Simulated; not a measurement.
Born–Oppenheimer molecular dynamics of F₃GeHO (6 atoms, charge 0, multiplicity 1). It starts from a relaxed structure.

All numbers below come from RHF/def2-SVP.

```yaml
ensemble: NVE (velocity Verlet)
time_step: 0.5 fs
steps_asked: 100
starting_velocities_drawn_for: 300 K
seed: 435359
```

Frames 1 fs apart, positions in Å, forces in eV/Å.

Velocities at 30.0 fs (Å/ps):

```
Ge -0.09 -0.22 0.09
O -1.07 0.69 0.19
H 6.12 9.15 -2.67
F -0.33 0.03 -0.72
F 0.47 -0.11 0.97
F 0.78 -0.14 -0.60
```

```xyz
6
Properties=species:S:1:pos:R:3:forces:R:3 time_fs=30.0 energy_less_start_eV=0.145 T=21
Ge 0.005 0.004 0.022 -2.34 -0.18 -0.53
O -0.092 -0.137 1.701 -1.15 0.72 1.73
H -0.899 0.119 2.188 1.41 -0.43 -0.94
F 1.554 -0.044 -0.540 1.25 0.29 -0.39
F -0.851 1.384 -0.555 0.74 -0.95 0.31
F -0.740 -1.394 -0.610 0.08 0.54 -0.17
6
Properties=species:S:1:pos:R:3:forces:R:3 time_fs=31.0 energy_less_start_eV=0.123 T=62
Ge 0.004 0.003 0.022 -2.29 -0.19 -0.51
O -0.093 -0.136 1.701 -0.59 0.55 1.34
H -0.887 0.127 2.182 0.84 -0.26 -0.58
F 1.554 -0.044 -0.540 1.23 0.29 -0.38
F -0.850 1.384 -0.554 0.73 -0.93 0.30
F -0.739 -1.394 -0.610 0.08 0.53 -0.17
6
Properties=species:S:1:pos:R:3:forces:R:3 time_fs=32.0 energy_less_start_eV=0.109 T=90
Ge 0.004 0.003 0.022 -2.18 -0.21 -0.47
O -0.095 -0.135 1.703 0.54 0.18 0.56
H -0.867 0.132 2.169 -0.30 0.12 0.14
F 1.554 -0.044 -0.542 1.17 0.29 -0.35
F -0.849 1.383 -0.553 0.70 -0.89 0.29
F -0.738 -1.393 -0.611 0.07 0.52 -0.17
6
Properties=species:S:1:pos:R:3:forces:R:3 time_fs=33.0 energy_less_start_eV=0.121 T=68
Ge 0.003 0.003 0.022 -2.03 -0.24 -0.42
O -0.096 -0.134 1.705 1.65 -0.22 -0.21
H -0.849 0.138 2.159 -1.41 0.53 0.84
F 1.556 -0.044 -0.543 1.07 0.29 -0.31
F -0.847 1.382 -0.551 0.66 -0.84 0.27
F -0.738 -1.393 -0.612 0.06 0.49 -0.17
6
Properties=species:S:1:pos:R:3:forces:R:3 time_fs=34.0 energy_less_start_eV=0.118 T=74
Ge 0.002 0.003 0.021 -1.83 -0.28 -0.37
O -0.097 -0.132 1.706 1.84 -0.32 -0.39
H -0.845 0.149 2.155 -1.61 0.62 0.97
F 1.557 -0.043 -0.544 0.95 0.28 -0.26
F -0.846 1.380 -0.550 0.61 -0.76 0.23
F -0.737 -1.392 -0.613 0.04 0.45 -0.18
6
Properties=species:S:1:pos:R:3:forces:R:3 time_fs=35.0 energy_less_start_eV=0.085 T=135
Ge 0.001 0.002 0.021 -1.59 -0.31 -0.32
O -0.096 -0.131 1.708 0.92 0.01 0.12
H -0.856 0.165 2.161 -0.70 0.29 0.42
F 1.560 -0.043 -0.546 0.81 0.28 -0.21
F -0.844 1.378 -0.548 0.55 -0.67 0.19
F -0.736 -1.391 -0.614 0.01 0.40 -0.20
6
Properties=species:S:1:pos:R:3:forces:R:3 time_fs=36.0 energy_less_start_eV=0.073 T=159
Ge -0.001 0.002 0.021 -1.32 -0.36 -0.26
O -0.095 -0.130 1.709 -0.30 0.48 0.82
H -0.873 0.185 2.170 0.52 -0.19 -0.32
F 1.562 -0.042 -0.547 0.64 0.28 -0.16
F -0.841 1.375 -0.546 0.47 -0.56 0.14
F -0.735 -1.390 -0.615 -0.02 0.34 -0.22
6
Properties=species:S:1:pos:R:3:forces:R:3 time_fs=37.0 energy_less_start_eV=0.084 T=139
Ge -0.003 0.001 0.021 -1.02 -0.41 -0.19
O -0.094 -0.129 1.712 -1.08 0.81 1.22
H -0.885 0.202 2.177 1.30 -0.53 -0.79
F 1.565 -0.041 -0.549 0.46 0.28 -0.10
F -0.839 1.373 -0.545 0.39 -0.43 0.09
F -0.734 -1.388 -0.616 -0.05 0.28 -0.24
6
Properties=species:S:1:pos:R:3:forces:R:3 time_fs=38.0 energy_less_start_eV=0.080 T=146
Ge -0.004 0.001 0.021 -0.70 -0.47 -0.09
O -0.094 -0.127 1.714 -1.19 0.87 1.17
H -0.885 0.215 2.176 1.40 -0.59 -0.83
F 1.568 -0.040 -0.551 0.27 0.28 -0.03
F -0.836 1.370 -0.543 0.30 -0.30 0.03
F -0.733 -1.387 -0.617 -0.09 0.21 -0.26
6
Properties=species:S:1:pos:R:3:forces:R:3 time_fs=39.0 energy_less_start_eV=0.055 T=195
Ge -0.006 0.000 0.020 -0.36 -0.54 0.03
O -0.094 -0.125 1.718 -0.60 0.62 0.67
H -0.872 0.222 2.168 0.80 -0.34 -0.45
F 1.572 -0.038 -0.552 0.08 0.27 0.05
F -0.833 1.367 -0.541 0.20 -0.16 -0.03
F -0.732 -1.385 -0.619 -0.12 0.14 -0.28
6
Properties=species:S:1:pos:R:3:forces:R:3 time_fs=40.0 energy_less_start_eV=0.045 T=214
Ge -0.009 0.000 0.020 -0.02 -0.61 0.16
O -0.095 -0.122 1.722 0.51 0.12 -0.15
H -0.852 0.226 2.155 -0.32 0.16 0.24
F 1.575 -0.037 -0.554 -0.12 0.27 0.12
F -0.830 1.363 -0.539 0.11 -0.01 -0.08
F -0.731 -1.383 -0.620 -0.16 0.07 -0.29
6
Properties=species:S:1:pos:R:3:forces:R:3 time_fs=41.0 energy_less_start_eV=0.065 T=176
Ge -0.011 -0.001 0.020 0.31 -0.68 0.29
O -0.095 -0.119 1.726 1.55 -0.38 -0.91
H -0.835 0.232 2.145 -1.38 0.67 0.87
F 1.578 -0.035 -0.556 -0.30 0.26 0.20
F -0.827 1.360 -0.538 0.01 0.14 -0.14
F -0.731 -1.382 -0.622 -0.19 0.00 -0.31
```

Of the whole run (50 fs, mean temperature of the second half 123 K): The conserved energy stayed within 0.22 meV per atom of its start (net change 0.19 meV per atom), so the integration is sound. A run of 0.05 ps of so small a system gives no equilibrium averages.

Run time: 3.2 min on 1 thread of Arm Neoverse V1, on a shared host, peak memory 0.18 GiB.
